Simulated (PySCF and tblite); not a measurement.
Results of a calculation; reference values are marked as such.
System: C4H7FO2S, numbered as in [O:1]=[S:2]1(=[O:3])[CH2:4][CH2:5][CH2:6][C@H:7]1[F:8].

The path came from a restrained scan, a climbing-image band and a saddle search at GFN2-xTB; energies are BHandHLYP/pcSseg-1 + D3(BJ)//GFN2-xTB, thermal terms GFN2-xTB. Rate constants are transition-state-theory values, counting equivalent paths, without tunnelling. (PySCF 2.14 with density fitting, tblite 0.8.)

(1) Estimate the barrier and the room-temperature rate of the inversion of the 5-membered ring (2–4–5–6–7).

Results:

(1) The electronic barrier is 4.5 kcal/mol and ΔG‡(298 K) 4.7 kcal/mol, over a C1 saddle (envelope) with an imaginary mode of 111i cm⁻¹ (GFN2-xTB). With 1 equivalent path, k is 2.2×10⁹ s⁻¹, a mean lifetime of the start of 460 ps against this motion. The end lies 1.2 kcal/mol above the start in free energy.

Time and hardware: the calculation behind this (15 atoms in its input) needed 2.3 min on one thread of Arm Neoverse N1, with a peak memory of 0.84 GiB. The host was shared with other jobs.
